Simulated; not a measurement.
Question: Species: Bh+. Configuration: [Rn] 5f14 6d4 7s2. Method: scalar-relativistic Kohn-Sham, OLYP, spin-unpolarised, spherical densities, point nucleus; computed with a radial shooting solver on a logarithmic mesh with Libxc functionals. Some entries of the table are withheld. Estimate them.

orbital  occ.  eigenvalue (eV)  r(max) (bohr)
1s          2        -170784.1            (1)
2s          2        -34024.63        0.03729
2p          6        -26226.96        0.03390
3s          2        -9001.017            (2)
3p          6        -6908.995         0.1147
3d         10        -5543.649        0.09465
4s          2        -2505.444         0.2378
4p          6        -1828.438         0.2632
4d         10        -1308.130         0.2657
4f         14        -806.2991         0.2248
5s          2        -622.3222            (3)
5p          6        -400.6384         0.5428
5d         10        -215.7434         0.5999
6s          2        -108.2905         0.9707
6p          6              (4)          1.186
5f         14         -46.2114         0.6852
7s          2         -14.7700          2.339
6d          4         -12.8424          1.623

Answer: 
(1) 1s r(max) (bohr): 0.005884
(2) 3s r(max) (bohr): 0.1073
(3) 5s r(max) (bohr): 0.4773
(4) 6p eigenvalue (eV): -53.3044

Run time: the calculation behind this needed 0.29 s (wall time) on one thread (processor not recorded).
